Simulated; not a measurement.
The numbers below are computed, except where a source is named.
All-electron atom: Rf VIII in [Rn] 5f11 (the NIST ground configuration).

Level of theory: scalar-relativistic Kohn-Sham, r2SCAN, spin-polarised, spherical densities, finite nucleus; open shells are filled with parallel spins first (spin-orbit coupling, left out, can overturn this in heavy ions); meta-GGA in the generalised Kohn-Sham scheme; Fermi nuclear charge, rms radius 5.95 fm (estimated from 0.836 A^(1/3) + 0.57 fm) (a radial shooting solver on a logarithmic mesh with Libxc functionals).

Energy parts (hartree):
part                       energy
total                 -38453.4634
kinetic                48103.0590
electron-nucleus      -99619.1803
Hartree                13651.2074
exchange-correlation    -588.5495

Orbitals (lengths in bohr, moments of r in powers of bohr; <r^-3> diverges for s and p1/2; r(max) is where P^2 peaks):
orbital  occ.  eigenvalue (hartree)    r(max)  <r^-3>       <r^4>
1s down     1             -5803.237  0.006350       -   9.869e-08
1s up       1             -5803.236  0.006350       -   9.869e-08
2s up       1             -1145.061   0.03946       -  0.00001262
2s down     1             -1145.060   0.03946       -  0.00001262
2p up       3             -902.9565   0.03520   81710  0.00001339
2p down     3             -902.9559   0.03520   81710  0.00001339
3s up       1             -303.6593    0.1129       -   0.0004442
3s down     1             -303.6273    0.1129       -   0.0004441
3p up       3             -238.0709    0.1190   20860   0.0005950
3p down     3             -238.0359    0.1190   20870   0.0005949
3d up       5             -191.6386   0.09810    2027   0.0004709
3d down     5             -191.6115   0.09809    2027   0.0004708
4s up       1             -85.95267    0.2502       -    0.008456
4s down     1             -85.93846    0.2502       -    0.008460
4p up       3             -64.59282    0.2736    5856     0.01269
4p down     3             -64.58509    0.2737    5853     0.01268
4d up       5             -46.80964    0.2761   531.1     0.01553
4d down     5             -46.79881    0.2762   530.9     0.01552
4f up       7             -29.33824    0.2352   123.3     0.01513
4f down     7             -29.31237    0.2353   123.3     0.01510
5s up       1             -23.38178    0.5063       -      0.1332
5s down     1             -23.30134    0.5057       -      0.1325
5p up       3             -16.47942    0.5695    1550      0.2280
5p down     3             -16.37173    0.5688    1559      0.2270
5d up       5             -10.21256    0.6298   122.1      0.4087
5d down     5             -10.09225    0.6288   122.6      0.4098
6s up       1              -6.42650     1.027       -       2.463
6s down     1              -6.34998     1.030       -       2.524
6p up       3              -4.56175     1.218   314.4       5.126
6p down     3              -4.51494     1.224   307.0       5.259
5f up       7              -4.36872    0.7249   18.79       1.265
5f down     4              -4.25636    0.7253   18.66       1.315
6d up       0              -2.87940     1.514   19.49       13.71
6d down     0              -2.85090     1.521   19.18       14.01
7s up       0              -2.54632     2.104       -       38.36
7s down     0              -2.52148     2.116       -       39.20

The highest occupied level is 5f down at -115.82 eV. Summed over all electrons, <r^2> = 35.46 bohr^2, which gives a Langevin (diamagnetic) susceptibility term of -28.1 x 10^-6 cm^3/mol. Spin moment in Bohr magnetons: 3. The spin density at the nucleus is -11.4 e/bohr^3 (1s 0.1, 2s -2.9, 3s -47.6, 4s 60.1, 5s -140.9, 6s 119.7).

Time and hardware: the calculation behind this took 0.31 s (wall time) on one thread (processor not recorded).
